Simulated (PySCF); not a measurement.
CClF, SMILES F[C]Cl (connectivity only; charge and spin as stated), neutral, multiplicity 1. Heavy atoms are numbered as in [F:1][C:2][Cl:3].

Coordinates come from a r2SCAN-D4/def2-TZVP optimisation. The isomer is the one that the SMILES or the coordinates give; other isomers of the formula were not compared.

Level of theory: PySCF with r2SCAN/def2-TZVPD.

Mulliken values depend strongly on the basis, most of all with diffuse functions as here. ESP charges are fitted to the potential on shells at 1.4 to 2.0 van der Waals radii. Atomic charges (e), one atom of each kind:

```csv
atom,meta-Löwdin,ESP fit,IAO,Mulliken
F1,-0.13,0.10,___,-0.01
C2,0.10,-0.15,___,0.13
Cl3,0.03,0.06,___,-0.12
```

Problem. Complete the blanks. (An estimate is asked for; the answer gives what the named calculation found.)

Solution. 
- F1, IAO: -0.15
- C2, IAO: 0.11
- Cl3, IAO: 0.04
